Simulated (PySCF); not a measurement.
**Dipole polarisabilities along the noble gases, charge +1**

Calculated with PySCF 2.14 for the ground configurations, without spin-orbit coupling: coupled response for Hartree-Fock and DFT. Mean α in bohr³, C₆ of like pairs in atomic units.

| species | α UHF | α PBE | α PBE0 | C₆ UHF | C₆ PBE | C₆ PBE0 |
| --- | --- | --- | --- | --- | --- | --- |
| He⁺ 1s1 (aug-cc-pV5Z, non-relativistic) | 0.2809 | n/a | n/a | 0.1015 | n/a | n/a |
| Ne⁺ [He] 2s2 2p5 (aug-cc-pV5Z, non-relativistic) | 1.241 | 1.403 | 1.347 | 2.130 | 2.469 | 2.353 |
| Ar⁺ [Ne] 3s2 3p5 (aug-cc-pV(5+d)Z, non-relativistic) | 6.791 | 7.074 | 6.941 | 30.47 | 31.99 | 31.26 |
| Kr⁺ [Ar] 3d10 4s2 4p5 (aug-cc-pV5Z-PP with ECP10MDF, ECP) | 10.55 | 11.11 | 10.86 | 64.51 | 68.60 | 66.71 |
| Xe⁺ [Kr] 4d10 5s2 5p5 (aug-cc-pV5Z-PP with ECP28MDF, ECP) | 17.80 | 18.43 | 18.07 | 152.9 | 159.1 | 155.5 |
| Rn⁺ [Xe] 4f14 5d10 6s2 6p5 (aug-cc-pV5Z-PP with ECP60MDF, ECP) | 21.62 | 22.59 | 22.08 | 218.1 | 229.4 | 223.4 |

The values depend on the diffuse functions of the basis.
